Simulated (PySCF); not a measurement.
Ga2(mu-H)2(F)4 (F₄Ga₂H₂), SMILES [F][GaH][F].[F][GaH][F] (of the two monomers; the molecule is their bridged dimer), neutral, multiplicity 1. Atoms are numbered in the order given.

```xyz
8

Ga    -0.4224     1.4242     0.0000
Ga     0.4224    -1.4242     0.0000
H      1.8942    -1.8621     0.0000
F      1.0245     2.4051     0.0000
F      0.0000     0.0000     1.2339
H     -1.8942     1.8621     0.0000
F      0.0000     0.0000    -1.2339
F     -1.0245    -2.4051     0.0000
```
Charge 0, spin multiplicity 1.

Geometry: TPSSh-D3(BJ)/def2-SVP. The isomer is the one that the SMILES or the coordinates give; other isomers of the formula were not compared.

Computed with PySCF with PBE0/def2-TZVP.

Gas-phase values at a fixed geometry.

Task: Estimate the frontier levels, gap, dipole moment and polarisability. (Estimate from the structure and the level; the computed values follow.)

Result: 
The highest occupied level is -10.30 eV. The lowest empty level is -0.78 eV, the orbital gap is 9.52 eV and the dipole moment is 0.00 D. The quadrupole, principal values (traceless, Buckingham form, about the centre of nuclear charge) comes out as -17.70, 4.56, 13.14 D·Å. The mean static polarisability is 47.6 bohr³ (7.06 Å³) and the polarisability, principal values is 39.1, 48.9, 54.9 bohr³.
